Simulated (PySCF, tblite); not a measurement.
Isomers of C6H13NO. Method: GFN2-xTB as coded in tblite; computed harmonic values from a numerical Hessian at the method's own geometry, unscaled. This tight-binding method is rough: wavenumbers can miss measured ones by several per cent, in bad cases by 10 to 20. One conformer each.

Electronic energies: PBE0/pcSseg-1 single points on the GFN2-xTB geometries (PySCF, gas phase).

```csv
SMILES,"electronic energy, lowest = 0 (kcal/mol)"
CC(=O)CCN(C)C,24.3
CCCN(C)C(C)=O,2.5
CCCC(=O)N(C)C,3.6
CC(C)[C@H](C)NC=O,0.0
```

**Question.** How do GFN2-xTB zero-point energies change the relative energies?

**Answer.** 
| SMILES | ZPE (kcal/mol) | of it from modes above 1550 cm⁻¹ | electronic (kcal/mol) | with ZPE, lowest = 0 (kcal/mol) | lowest mode (cm⁻¹) | rings |
| --- | --- | --- | --- | --- | --- | --- |
| CC(C)[C@H](C)NC=O | 115.4 | 58.9 | 0.0 | 0.0 | 39 | 0 |
| CCCN(C)C(C)=O | 115.3 | 58.3 | 2.5 | 2.5 | 60 | 0 |
| CCCC(=O)N(C)C | 115.0 | 58.1 | 3.6 | 3.3 | 60 | 0 |
| CC(=O)CCN(C)C | 114.6 | 57.9 | 24.3 | 23.5 | 49 | 0 |

The zero-point energies span 0.8 kcal/mol, from `CC(=O)CCN(C)C` to `CC(C)[C@H](C)NC=O`. The order is unchanged.

**Question.** And how do the electronic energies of GFN2-xTB itself compare?

**Answer.** `CC(C)[C@H](C)NC=O` 5.0; `CCCN(C)C(C)=O` 0.0; `CCCC(=O)N(C)C` 2.3; `CC(=O)CCN(C)C` 21.1 kcal/mol, lowest = 0. Against the energies above, taken from the same isomer `CC(C)[C@H](C)NC=O`, the largest difference is 8.2 kcal/mol.

**Question.** What do entropy and thermal enthalpy add at 298.15 K and 1 bar (rigid rotor, harmonic oscillator, one conformer each)?

**Answer.** 
```csv
SMILES,point group,symmetry number,S (cal/(mol K)),H − H(0) (kcal/mol),ZPE + H − H(0) − TS (kcal/mol)
CC(C)[C@H](C)NC=O,C1,1,98.4,6.97,93.0
CCCN(C)C(C)=O,C1,1,97.9,6.97,93.1
CCCC(=O)N(C)C,C1,1,100.2,7.18,92.3
CC(=O)CCN(C)C,C1,1,98.0,6.92,92.3
```

Wall time of the runs with 21 atoms in the input, where recorded: PBE0/pcSseg-1 NMR shielding in PySCF (4 runs), 24 to 40 s each. They ran on one thread of Intel Xeon 6975P-C (where recorded). Each time covers all that its run computed. Some hosts were shared, so the times are rough.
